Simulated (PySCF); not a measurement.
An unknown gives this computed stick spectrum. Method: TDDFT CAM-B3LYP/def2-SVPD, vertical, gas phase, core orbitals frozen in the response in PySCF 2.14.0, density-fitted response routines. Geometries: PBE0-D3(BJ)/def2-SVP, one conformer each.

```tsv
state	E (eV)	λ (nm)	f
S1	4.75	261.0	0.018
S2	4.99	248.4	0.283
S3	5.30	233.8	0.0034
S4	5.52	224.5	0.021
S5	5.68	218.3	0.0053
S6	6.22	199.2	0.030
S7	6.23	199.0	0.014
S8	6.54	189.6	0.172
S9	6.84	181.3	0.032
S10	6.95	178.3	0.309
```

Orbital energies (eV): HOMO-3 -10.34, HOMO-2 -10.13, HOMO-1 -8.82, HOMO -8.74, LUMO -1.16, LUMO+1 0.28, LUMO+2 0.67.

Task: Which candidate is it?
A. `BCBc1ccccc1`
B. `FCC12C=CC(C=C1)C=C2`
C. `c1ccc2pcccc2c1`

Result: A. Its S1 lies at 4.75 eV; the nearest of the others has S1 at 5.08 eV. S1 is HOMO→LUMO (81%), HOMO-1→LUMO+2 (10%). Löwdin shares by element: HOMO carbon 81% or more (atoms not listed hold the other 19%); LUMO boron 39%, carbon 21% or more (atoms not listed hold the other 40%). At the same level the other candidates give, for their lowest levels:
- `c1ccc2pcccc2c1`: 4.06 eV (f 0.103); 4.32 eV (f 0.011); 4.80 eV (f 0.012); 5.50 eV (f 0.088); 5.58 eV (f 0.723); T1 2.47 eV; HOMO -7.40, LUMO -0.90 eV
- `FCC12C=CC(C=C1)C=C2`: 5.08 eV (f 0.000); 5.13 eV (f 0.000); 6.28 eV (f 0.000); 6.30 eV (f 0.000); 6.39 eV (f 0.000); T1 3.56 eV; HOMO -7.57, LUMO 0.72 eV

Conformer computed: `[BH2:1][CH2:2][BH:3][c:4]1[cH:5][cH:6][cH:7][cH:8][cH:9]1`: B1–C2–B3–C4 -91°, C2–B3–C4–C5 4°.
Triplets come from the Tamm–Dancoff approximation.

Time and hardware: 3 timed runs behind this (TDDFT CAM-B3LYP/def2-SVPD; inputs of 17 to 19 atoms) needed 3.5 to 5.8 min of wall time each, on one thread of Arm Neoverse V1 or Arm Neoverse V2 (where recorded). Some hosts were shared with other jobs.
